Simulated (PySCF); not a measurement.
Compound: trans-Ru(SiH3)2(CO)4, C₄H₆O₄RuSi₂ (singlet state).
Geometry (PBE0-D3(BJ)/def2-SVP, Å), atoms numbered from 1 in this order:
```
atom  x, y, z in Å
Ru1   -0.003   -0.004    0.003
Si2   -0.012   -0.011    2.491
H3    -1.385   -0.218    3.056
H4     0.495    1.278    3.065
H5     0.850   -1.099    3.057
Si6    0.010    0.017   -2.484
H7    -0.317   -1.324   -3.069
H8     1.343    0.415   -3.044
H9    -0.991    0.981   -3.044
C10    1.932   -0.021    0.018
O11    3.070   -0.031    0.021
C12   -1.937    0.012   -0.023
O13   -3.075    0.019   -0.035
C14    0.014    1.931    0.010
O15    0.025    3.069    0.018
C16   -0.019   -1.938    0.009
O17   -0.028   -3.076    0.011
```

The closed-shell ground state was solved at several levels (PySCF, density fitting, gas phase). Atoms past krypton carry effective core potentials; spin–orbit coupling is left out. The dipole stays under 0.02 D at every level.

```csv
level,basis functions,HOMO (eV),LUMO (eV),gap (eV)
wB97X-D/pcSseg-1 (def2-TZVP on Ru),254,-8.70,-0.12,8.58
CAM-B3LYP/def2-SVPD,302,-8.08,-0.79,7.29
```

Q: What might PBE0/pcSseg-1 (def2-TZVP on Ru) (254 basis functions) give for the same quantities?

A: HOMO -7.08 eV, LUMO -1.90 eV, gap 5.18 eV.

Q: Over all these levels, which gives the widest orbital gap and which the narrowest?

A: wB97X-D/pcSseg-1 (def2-TZVP on Ru) (range-separated hybrid) has the widest, 8.58 eV, and PBE0/pcSseg-1 (def2-TZVP on Ru) (global hybrid, 25 % exact exchange) the narrowest, 5.18 eV. The two share the basis. From the narrowest to the widest the HOMO moves by -1.62 eV and the LUMO by +1.78 eV.

Wall time of the runs with 17 atoms in the input: wB97X-D/pcSseg-1 Ru:def2-TZVP NMR shielding, 91 s; PBE0/pcSseg-1 Ru:def2-TZVP NMR shielding, 1.7 min; TDDFT CAM-B3LYP/def2-SVPD, 3.1 min. They ran on one thread of AMD EPYC 7R43. The times give a sense of scale, and aren't a controlled comparison. The hosts were shared, so the times are rough.
